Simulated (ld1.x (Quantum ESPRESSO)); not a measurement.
What one change does to a pseudopotential (U, TM)

* Element: U (Z = 92)
* Generator: ld1.x (Quantum ESPRESSO) 7.5
* Type: norm-conserving Troullier–Martins (Kleinman–Bylander form)
* Functional: LDA (PZ)
* Relativity: scalar-relativistic
* Frozen core: [Rn]
* Valence charge: 6
* Reference configuration: 5f3 6d1 7s2 7p0
* Partial waves: 7p (bound, empty): rc 3.75 bohr; 6d (bound): rc 2.45 bohr; 5f (bound): rc 1.50 bohr; 7s (bound): rc 3.15 bohr
* Local potential: the s channel
* Core correction: Bessel-smoothed model core, default radius (core density twice the valence density)

Change: wave 7p (bound): rc 3.75 bohr becomes 7p (bound): rc 2.94 bohr.

Cutoffs: the cutoffs (Ry, on a coarse ladder) from which the occupation-weighted sum of valence levels, in a spherical-Bessel basis at the reference potential, stays within 10 and 1 mRy of its value at 400 Ry; they do not see the model core or the augmentation charge, which bear on the density cutoff. Errors are all-electron minus pseudo energies relative to the spin-unpolarised reference configuration.

**Question.** How do hardness, ghosts and transferability respond?

**Answer.** The potential gets neither clearly harder nor softer (100 Ry and 120 Ry → 100 Ry and 120 Ry); a bound ghost appears in p, which as a rule spoils a file; the number of tests that count goes from 8 to 9; of the 8 tests that both files solve, the error grows in 1 and shrinks in 0 by more than 15 % and 0.3 meV (median size 191.6 → 191.6 meV).

```tsv
quantity	base	changed
cutoff, loose	100 Ry	100 Ry
cutoff, tight	120 Ry	120 Ry
bound ghosts	none	p
tests counted (converged, no solver errors)	8 of 9	9 of 9
error for 5f3 6d1 7s1 7p0, meV [ΔE 6.93 eV]	-11	-11
error for 5f3 6d1 7s0 7p0, meV [ΔE 19.28 eV]	-68	-68
error for 5f3 6d0 7s0 7p0, meV [ΔE 37.64 eV]	-316	-316
error for 5f2 6d2 7s1 7p0, meV [ΔE 9.54 eV]	-469	-468
error for 5f3 6d1 7s1.5 7p0, meV [ΔE 2.82 eV]	-2.8	-2.8
error for 5f2 6d0 7s0 7p0, meV [ΔE 70.56 eV]	-2048	-2048
error for 5f3 6d1 7s1 7p1, meV [ΔE 3.28 eV]	-6.7	-12
error for 5f3 6d1 7s2 7p0 (spin-polarised), meV [ΔE -1.34 eV]	+575	+575
```

Base: Tests not counted: 5f3 6d1 7s1 7p0 (spin-polarised) (solver errors, printed error +577 meV). These tests converged, but a pseudo level misses the all-electron one widely, so the file describes the atom poorly there or has found another state: 5f2 6d0 7s0 7p0: 5f by 2.9 eV. Changed file: These tests converged, but a pseudo level misses the all-electron one widely, so the file describes the atom poorly there or has found another state: 5f2 6d0 7s0 7p0: 5f by 2.9 eV. A true bound ghost makes a file unfit for plane-wave use even where its test errors are small: the radial tests pick states by their node count and pass the ghost by.

Two timed runs behind this needed 2.5 s of wall time each, on one thread (processor not recorded).
